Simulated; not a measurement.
The mendelevium ion Md2+, 99 electrons, occupied as [Rn] 5f10.5 7s2 7p0.5 (fractional occupations, a model configuration). Calculated with a radial shooting solver on a logarithmic mesh with Libxc functionals: Dirac Kohn-Sham, BLYP, spin-unpolarised, spherical densities, point nucleus; open shells fill j = l - 1/2 first.

Unscreened Slater integrals over Kohn-Sham orbitals (hartree). Large and small components are both included. Empty in this configuration: 7p3/2.

integral            value
F0(7p1/2,7p1/2)   0.26774
F0(7p1/2,7s1/2)   0.28694
G1(7p1/2,7s1/2)   0.19071
F0(7p1/2,5f7/2)   0.34192
G4(7p1/2,5f7/2)  0.015447
F0(7p1/2,5f5/2)   0.34260
G2(7p1/2,5f5/2)  0.016464
F0(7p1/2,7p3/2)   0.24724
G2(7p1/2,7p3/2)   0.12593
F0(7s1/2,7s1/2)   0.31322
F0(7s1/2,5f7/2)   0.39456
G3(7s1/2,5f7/2)  0.022583
F0(7s1/2,5f5/2)   0.39551
G3(7s1/2,5f5/2)  0.021601
F0(7s1/2,7p3/2)   0.26058
G1(7s1/2,7p3/2)   0.13229
F0(5f7/2,5f7/2)   0.90032
F2(5f7/2,5f7/2)   0.45006
F4(5f7/2,5f7/2)   0.29532
F6(5f7/2,5f7/2)   0.21743
F0(5f7/2,5f5/2)   0.91186
F2(5f7/2,5f5/2)   0.45595
F4(5f7/2,5f5/2)   0.29932
G2(5f7/2,5f5/2)   0.45512
G4(5f7/2,5f5/2)   0.29887
G6(5f7/2,5f5/2)   0.22013
F0(5f7/2,7p3/2)   0.30016
F2(5f7/2,7p3/2)  0.050659
G2(5f7/2,7p3/2)  0.013272
G4(5f7/2,7p3/2)  0.011965
F0(5f5/2,5f5/2)   0.92386
F2(5f5/2,5f5/2)   0.46245
F4(5f5/2,5f5/2)   0.30383
F0(5f5/2,7p3/2)   0.30068
F2(5f5/2,7p3/2)  0.049341
G2(5f5/2,7p3/2)  0.012857
G4(5f5/2,7p3/2)  0.011585
F0(7p3/2,7p3/2)   0.23221
F2(7p3/2,7p3/2)   0.12872

Timing: the calculation behind this took 0.25 s of wall time on one thread (processor not recorded).
